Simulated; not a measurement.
Reactions of `[SiH3]C[NH][GaH2]`.

Computed with an electronic-structure code on PBE0-D4/def2-TZVP structures; ΔE is electronic, products minus reactants. CCSD(T)/CBS adds triple-zeta CCSD(T) − MP2 to the extrapolated MP2 energy (def2 sets, frozen cores). This one scheme is used for every species, atoms too. For atomizations the MP2-based limit and the directly extrapolated one differ by several kJ/mol either way, and by 10 to 25 for some Ge, Se and Sn compounds, so smaller differences from it don't rank the levels. Open shells (•) are unrestricted, without spin–orbit coupling. Spin–orbit coupling would lower the free atoms: a little for C, Si; clearly for Ga. For Ga, Ge, Se outer-core shells are correlated without core-valence functions, so the limit isn't a true one: a few kJ/mol of doubt a bond, and 10 to 20 or more in all where bonds break to atoms. Scalar relativity is left out up to krypton. Each species was taken in one conformer, which may not be the lowest.

(1) Order these by ΔE at CCSD(T)/CBS, lowest first. (An estimate is asked.)
A. `[SiH3]C[NH][GaH2]` + H₂ → `C[NH][GaH2]` + SiH₄
B. `[SiH3]C[NH][GaH2]` + `[OH][Ge][F]` → `[F][Ge][O][SiH3]` + `C[NH][GaH2]`
C. `[SiH3]C[NH][GaH2]` + `CO[SiH](N)O` → `CO[Si](N)(O)[SiH3]` + `C[NH][GaH2]`
D. `[SiH3]C[NH][GaH2]` + CH₃SH → `CSC[SiH3]` + `[NH2][GaH2]`
E. `[SiH3]C[NH][GaH2]` → C• + Ga• + 8 H• + N• + Si•
F. `[SiH3]C[NH][GaH2]` + `[SiH3][SeH]` → `[SiH3][Se][GaH2]` + `NC[SiH3]`
G. `[SiH3]C[NH][GaH2]` → `C[NH][GaH2]` + `[SiH2]`
H. `[SiH3]C[NH][GaH2]` → `C[SiH](N)[GaH2]`

Largest T1 diagnostic: 0.015, for `[OH][Ge][F]`.

Answers

(1) B (-109.1 kJ/mol), H (-89.1 kJ/mol), F (-62.8 kJ/mol), D (-45.6 kJ/mol), A (-32.7 kJ/mol), C (-5.3 kJ/mol), G (+223.3 kJ/mol), E (+3727.4 kJ/mol).

Wall-clock times of runs on species here (2 to 15 atoms): PBE0-D4/def2-TZVP relaxation (16 runs), 0.15 to 85 s each on 2 to 4 threads, plus one NVIDIA H100 GPU for one of the runs; PBE0-D4/def2-TZVP vibrational analysis (15 runs), 0.15 s to 2.9 min each on 2 to 4 threads. They ran on various AMD EPYC, Arm Neoverse and Intel Xeon processors (where recorded). Some hosts and some GPUs were shared, and the program was a development build.
